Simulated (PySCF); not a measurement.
# $^{19}$F chemical shifts

Computational details: NMR shieldings at PBE0/pcSseg-1/GIAO, structure optimised with GFN2-xTB, in PySCF (one conformer, averaged over atoms made equivalent by symmetry, fast rotation or ring inversion, no solvent, no relativistic terms).

Shieldings were converted by a linear fit to measured shifts: $^{19}$F (scatter 6.0 ppm rms, 7.0 ppm with the 5 outliers that the fit left out vs CFCl3, solution or neat liquid, with a term for F on sp3 carbon). Occasional misses reach two or three times the rms, and more in compound classes unlike the fitted ones.

(1) Give the $^{19}$F shifts of `N#C[C@@H]1O[C@@H]1OC(F)F`, `CCc1nnccc1C(F)(F)F`, `FC(F)(F)c1ccnn1C1CC1`, `O=C1OC=C1COCF`.

(2) Match the shifts -68.2, -103.7, -135.1, -145.1, -156.5 ppm to `COC(=O)[C@@]1(C#N)O[C@H]1F`, `CN(C)[Si@H](O[SiH3])C(F)(F)F`, `CO[C@H]1C=C(F)OC1=O`, `C=CO/C(F)=C\OC=O`, `C#Cc1cocc(F)c1=O`.

## Answers

(1) 
```csv
compound,environment,δ (ppm)
[N:1]#[C:2][C@@H:3]1[O:4][C@@H:5]1[O:6][CH:7]([F:8])[F:9],F9: fluorine of a CF2 group,-71.6
[N:1]#[C:2][C@@H:3]1[O:4][C@@H:5]1[O:6][CH:7]([F:8])[F:9],F8: fluorine of a CF2 group,-89.7
CCc1nnccc1C(F)(F)F,fluorine of a CF3 group (×3),-65.1
FC(F)(F)c1ccnn1C1CC1,fluorine of a CF3 group (×3),-60.8
O=C1OC=C1COCF,fluorine on an sp3 carbon,-137.5
```

(2) -68.2: CN(C)[Si@H](O[SiH3])C(F)(F)F (fluorine of a CF3 group); -103.7: CO[C@H]1C=C(F)OC1=O (vinylic fluorine); -135.1: C=CO/C(F)=C\OC=O (vinylic fluorine); -145.1: COC(=O)[C@@]1(C#N)O[C@H]1F (fluorine on an sp3 carbon); -156.5: C#Cc1cocc(F)c1=O (fluorine on an unsaturated ring).

Time and hardware: 9 timed runs behind this (PBE0/pcSseg-1 NMR shielding; inputs of 12 to 20 atoms) took 22 s to 1.8 min of wall time each (median 40 s), on one thread of various AMD EPYC and Arm Neoverse processors (where recorded). Some hosts were shared with other jobs.
